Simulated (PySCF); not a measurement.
Cost against size for one kind of job: GIAO PBE0/pcSseg-1 NMR shielding, non-relativistic, gas phase (PySCF 2.14.0, density-fitted response routines); work: shieldings, ring-centre shieldings, charges and field gradients. Hardware: one thread of an Arm Neoverse N1, shared host. The host was shared with other jobs, so the times are rough.

| species (SMILES) | atoms | electrons | basis functions | SCF cycles | wall time |
| --- | --- | --- | --- | --- | --- |
| [Cl][GaH][CH2]C1=CC1 | 12 | 78 | 163 | 12 | 44 s |
| C1=N[C@@H]1C1CCC1 | 16 | 52 | 164 | 14 | 30 s |
| CP(C)c1ccco1 | 17 | 68 | 188 | 14 | 43 s |
| FC(F)(F)c1cpccn1 | 13 | 82 | 192 | 14 | 51 s |
| F/C=C\CC1(CF)CC1 | 19 | 70 | 203 | 14 | 61 s |
| BBCCn1cccc1 | 20 | 64 | 208 | 14 | 68 s |
| C[C@@]1([GeH3])CC[C@H](F)C1 | 21 | 90 | 225 | 11 | 85 s |
| C[C@]12[C@H]3[C@@H]4[C@@H]5[C@H]3[C@H]1[C@]5(C#N)[C@@H]42 | 20 | 76 | 232 | 14 | 85 s |
| [SiH3][N]([SiH3])[Ga@@H-]1[O]C=CC=[O+]1 | 19 | 110 | 241 | 13 | ? |
| [H]/N=C\[C@@H]1CCCC[Se]C1 | 22 | 96 | 242 | 12 | 99 s |

Task: Estimate the withheld figures.

Result: `[SiH3][N]([SiH3])[Ga@@H-]1[O]C=CC=[O+]1`: 2.2 min.

Task: Which species took longest, and how many times the shortest run?

Result: `[SiH3][N]([SiH3])[Ga@@H-]1[O]C=CC=[O+]1`, at 2.2 min: about 4.4 times the shortest (30 s).
